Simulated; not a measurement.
Values are calculated unless marked as measured or tabulated.
The indium ion In22+, 27 electrons, occupied as [Ar] 3d9 (the NIST ground configuration).

Level of theory: scalar-relativistic Kohn-Sham, MS2 meta-GGA, spin-polarised, spherical densities, finite nucleus; open shells are filled with parallel spins first (spin-orbit coupling, left out, can overturn this in heavy ions); meta-GGA in the generalised Kohn-Sham scheme; Fermi nuclear charge, rms radius 4.6156 fm (a radial shooting solver on a logarithmic mesh with Libxc functionals).

Energy parts (eV):
part                       energy
total                 -153811.774
kinetic                160557.409
electron-nucleus      -352050.947
Hartree                 41389.197
exchange-correlation    -3707.433

Orbitals (lengths in bohr, moments of r in powers of bohr):
1s up: occ. 1; eigenvalue (eV) -28492.53; <r> 0.02970; <r^4> 3.713e-06
1s down: occ. 1; eigenvalue (eV) -28492.43; <r> 0.02970; <r^4> 3.713e-06
2s up: occ. 1; eigenvalue (eV) -4860.641; <r> 0.1281; <r^4> 0.0006424
2s down: occ. 1; eigenvalue (eV) -4859.028; <r> 0.1281; <r^4> 0.0006414
2p up: occ. 3; eigenvalue (eV) -4431.351; <r> 0.1119; <r^4> 0.0004621
2p down: occ. 3; eigenvalue (eV) -4429.923; <r> 0.1119; <r^4> 0.0004613
3s up: occ. 1; eigenvalue (eV) -1441.546; <r> 0.3400; <r^4> 0.02604
3s down: occ. 1; eigenvalue (eV) -1438.339; <r> 0.3403; <r^4> 0.02613
3p up: occ. 3; eigenvalue (eV) -1298.900; <r> 0.3367; <r^4> 0.02683
3p down: occ. 3; eigenvalue (eV) -1295.577; <r> 0.3371; <r^4> 0.02696
3d up: occ. 5; eigenvalue (eV) -1084.944; <r> 0.3098; <r^4> 0.02253
3d down: occ. 4; eigenvalue (eV) -1081.188; <r> 0.3103; <r^4> 0.02269
4s up: occ. 0; eigenvalue (eV) -649.4983; <r> 0.7110; <r^4> 0.4428
4s down: occ. 0; eigenvalue (eV) -648.4728; <r> 0.7118; <r^4> 0.4448
4p up: occ. 0; eigenvalue (eV) -598.0926; <r> 0.7295; <r^4> 0.5031
4p down: occ. 0; eigenvalue (eV) -597.0924; <r> 0.7304; <r^4> 0.5057

The highest occupied level is 3d down at -1081.2 eV. For comparison, the ionisation energy in NIST's Atomic Spectra Database is 1109 eV (theoretical). In exact Kohn-Sham theory the highest level is minus the ionisation energy, but local and semilocal functionals leave it too shallow, through self-interaction and a potential that decays too fast; potentials with the right tail come closer. The spin density at the nucleus is -3.295 e/bohr^3 (1s -0.675, 2s -8.292, 3s 5.673). The electron density at the nucleus is 1.791e+05 e/bohr^3 (large components only). Spin moment in Bohr magnetons: 1. The density falls to 0.001 e/bohr^3 at r = 1.07 bohr.

The calculation behind this needed 0.12 s on one thread (processor not recorded).
